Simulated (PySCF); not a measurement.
C3H6FNSi, SMILES NC(F)=C=C[SiH3]. Atoms are numbered in the order given.

```xyz
12

N      2.4112     0.3158     0.4043
C      1.3476    -0.5392     0.1878
F      1.5356    -1.7204     0.7872
C      0.2376    -0.2945    -0.4814
C     -0.9114     0.0477    -1.0174
Si    -2.2429     0.9599    -0.0525
H      3.3126    -0.0897     0.1614
H      2.2881     1.2295    -0.0154
H     -1.1151    -0.2173    -2.0682
H     -1.7472     1.2419     1.3258
H     -2.5870     2.2476    -0.7342
H     -3.4917     0.1391     0.0165
```

Coordinates come from a PBE0-D3(BJ)/def2-SVP optimisation. The structure was generated by enumeration; whether it is a known compound was not checked. The values are those of a single conformer.

Two levels are set side by side: PBE/pcSseg-1 (PySCF) and PBE0/pcSseg-1 (PySCF). GIAO shifts against CFCl3 (¹⁹F), NH3 (¹⁵N), TMS (²⁹Si), TMS (¹H), TMS (¹³C) at the same level; non-relativistic, no solvent, atoms listed together averaged. Differences are taken from unrounded values.

```csv
quantity,PBE0
δ(¹⁵N) of N1 (ppm),64.3
δ(¹³C) of C2 (ppm),156.5
δ(¹⁹F) of F3 (ppm),-151.6
δ(¹³C) of C4 (ppm),230.8
δ(¹³C) of C5 (ppm),111.4
δ(²⁹Si) of Si6 (ppm),-69.2
δ(¹H) of H9 (ppm),6.90
```

What does PBE give, and how far is it from PBE0? (Estimate from the structure and the level; the computed values follow.)


```
quantity                 PBE  PBE minus PBE0
--------------------  ------  --------------
δ(¹⁵N) of N1 (ppm)      71.9             7.6
δ(¹³C) of C2 (ppm)     156.4            -0.1
δ(¹⁹F) of F3 (ppm)    -163.5           -11.9
δ(¹³C) of C4 (ppm)     229.5            -1.3
δ(¹³C) of C5 (ppm)     110.9            -0.5
δ(²⁹Si) of Si6 (ppm)   -74.6            -5.4
δ(¹H) of H9 (ppm)       7.01            0.11
```

Rough cost on one machine, each run with all the roots and properties that it gave: PBE0 against PBE within a factor of 2.
